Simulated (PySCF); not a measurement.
## A ladder of Hamiltonians for Sg⁸⁸⁺ (seaborgium, charge +88)

Occupied: 1s1/2, 2s1/2, 2p1/2, 2p3/2, 3s1/2, 3p1/2, 3p3/2. Hartree-Fock calculated with PySCF 2.14 in an uncontracted even-tempered set (16 s from 18 bohr⁻², ratio 2.7; 14 p from 21 bohr⁻², ratio 2.7), Gaussian nucleus throughout. NR is non-relativistic, sf-X2C the spin-free one-electron X2C Hamiltonian, X2C adds the bare one-electron spin-orbit term, X2C-SNSO screens it by Boettger's factors, DC is four-component Dirac-Coulomb, and the Gaunt and Breit terms are added at first order (total energies over the DC spinors, levels after relaxing the spinors in that mean field). QED terms are absent. Levels marked empty are virtual spinors of this ion; the basis has s and p functions only, so 3d, which can lie below the n = 4 levels, is absent.

```
Hamiltonian  E (hartree)
         NR  -25608.5310
     sf-X2C  -29897.9610
        X2C  -30135.6673
   X2C-SNSO  -30124.8204
         DC  -30154.5450
   DC+Gaunt  -30095.9780
   DC+Breit  -30101.2548
```

| level (eV) | NR | sf-X2C | X2C | X2C-SNSO | DC | DC+Gaunt | DC+Breit |
| --- | --- | --- | --- | --- | --- | --- | --- |
| 1s1/2 | -143838.6 | -174568.3 | -174367.8 | -174377.0 | -174727.3 | -173851.5 | -173912.0 |
| 2s1/2 | -32336.6 | -41435.6 | -41375.6 | -41378.2 | -41444.2 | -41329.0 | -41339.6 |
| 2p1/2 | -31717.9 | -34265.6 | -40601.1 | -40421.7 | -40493.4 | -40309.2 | -40323.0 |
| 2p3/2 | -31717.9 | -34265.6 | -32327.4 | -32360.8 | -32398.7 | -32297.7 | -32312.2 |
| 3s1/2 | -13386.9 | -16188.8 | -16171.2 | -16172.0 | -16188.5 | -16159.1 | -16162.7 |
| 3p1/2 | -13117.4 | -14143.1 | -15833.8 | -15787.6 | -15807.0 | -15761.0 | -15765.6 |
| 3p3/2 | -13117.4 | -14143.1 | -13601.6 | -13611.0 | -13620.2 | -13593.8 | -13598.6 |
| 4s1/2 (empty) | -7130.6 | -8222.4 | -8217.8 | -8218.0 | -8223.8 | -8212.4 | -8214.1 |
| 4p1/2 (empty) | -7007.5 | -7461.1 | -8102.4 | -8084.9 | -8092.4 | -8074.7 | -8076.8 |
| 4p3/2 (empty) | -7007.5 | -7461.1 | -7256.6 | -7260.2 | -7263.3 | -7253.3 | -7255.4 |

Task: How large are the two-electron picture-change error of X2C and the Breit correction in the total energy?

Result: X2C-1e lies 18.8777 hartree above Dirac-Coulomb; Gaunt adds 58.5670 and the full Breit term 53.2901 hartree.

```tsv
interval (eV)	X2C	X2C-SNSO	DC	DC+Gaunt	DC+Breit
2p3/2 − 2p1/2	8274	8061	8095	8011	8011
3p3/2 − 3p1/2	2232	2177	2187	2167	2167
4p3/2 − 4p1/2	845.8	824.7	829.1	821.4	821.4
```

Weight of the small component: 1s1/2 0.179, 2s1/2 0.0441, 2p1/2 0.0443, 2p3/2 0.0352, 3s1/2 0.0169, 3p1/2 0.0168, 3p3/2 0.0143, 4s1/2 0.00818, 4p1/2 0.00838, 4p3/2 0.00707.

Koopmans' value for the highest occupied level at DC+Breit: 13598.6 eV, against an ionisation energy of 13600 ± 300 eV (theoretical estimate listed by NIST; NIST Atomic Spectra Database, ionization energies); the former lacks relaxation, correlation, QED and recoil.

The whole ladder took 130 s of wall time on 1 thread of Neoverse-N1 (shared host), launched as `OMP_NUM_THREADS=1 python relrun2.py TASK.json OUT` (a driver that calls PySCF for each Hamiltonian).
